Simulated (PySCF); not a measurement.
The PySCF input:
```python
from pyscf import gto, scf, mp

mol = gto.Mole()
mol.atom = '''
    Cl    2.164304    0.650631   -0.024884
    C     0.968681   -0.568927   -0.034553
    C    -0.332364   -0.292371   -0.001418
    Cl   -0.967282    1.297247    0.054353
    Cl   -1.500229   -1.550861   -0.012694
    H     1.336608   -1.581513   -0.069361
'''
mol.basis = 'sto-3g'
mol.charge = 0
mol.spin = 0
mol.verbose = 4
mol.build()

mf = scf.RHF(mol)
mf.kernel()

pt = mp.MP2(mf)
pt.kernel()
print('E(MP2) = %.10f' % pt.e_tot)
```

What does this run give for the MP2 correlation energy, SCF-reference HOMO-LUMO gap, SCF-reference Mulliken (on the basis functions themselves) charges in atom order, nuclear repulsion energy, SCF-reference dipole moment?


- MP2 correlation energy: -0.1489 Eh
- SCF-reference HOMO-LUMO gap: 15.14 eV
- SCF-reference Mulliken (on the basis functions themselves) charges in atom order: Cl1 -0.07, C2 -0.02, C3 0.06, Cl4 -0.05, Cl5 -0.06, H6 0.13
- nuclear repulsion energy: 319.6643 Eh
- SCF-reference dipole moment: 1.59 D
